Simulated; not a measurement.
Results of a calculation; reference values are marked as such.
Cf13+, 85 electrons, occupied as [Hg] 5f3 6p2. Level of theory: scalar-relativistic Kohn-Sham, SCAN, spin-polarised, spherical densities, finite nucleus; open shells are filled with parallel spins first (spin-orbit coupling, left out, can overturn this in heavy ions); meta-GGA in the generalised Kohn-Sham scheme; Fermi nuclear charge, rms radius 5.84 fm (estimated from 0.836 A^(1/3) + 0.57 fm) (a radial shooting solver on a logarithmic mesh with Libxc functionals).

Local quantities along the radius. ELF = 1/(1 + alpha^2) is the electron localisation function; alpha = (tau - tau_W)/tau_unif compares the Pauli kinetic energy density with that of the uniform gas (summed over spins). tau is taken from the large components.

r (bohr)    ELF    alpha
0.001046  1.000  0.02057
0.001384  0.999  0.02453
0.001845  0.999  0.03067
0.002442  0.998  0.04013
0.003256  0.997  0.05661
0.004309  0.993  0.08586
0.005747  0.979   0.1460
0.007604  0.931   0.2728
0.01014   0.759   0.5637
0.01353   0.456    1.092
0.0179    0.336    1.406
0.02387   0.490    1.021
0.03158   0.708   0.6421
0.04212   0.722   0.6210
0.05574   0.474    1.053
0.07434   0.371    1.303
0.09836   0.634   0.7591
0.1312    0.655   0.7260
0.1736    0.329    1.429
0.2315    0.545   0.9144
0.3063    0.709   0.6405
0.4086    0.390    1.251
0.5406    0.432    1.147
0.721     0.653   0.7289
0.954     0.462    1.078
1.272     0.461    1.081
1.684     0.419    1.177
2.245     0.073    3.568
2.971     0.001    34.02

On this mesh the ELF has minima near r = 0.018, 0.064, 0.17, 0.47, 1.1 bohr, which separate the shells, and maxima near 0.036 (0.75), 0.11 (0.70), 0.31 (0.71), 0.72 (0.65), 1.5 (0.48).

Time and hardware: the calculation behind this took 0.32 s of wall time on one thread (processor not recorded).
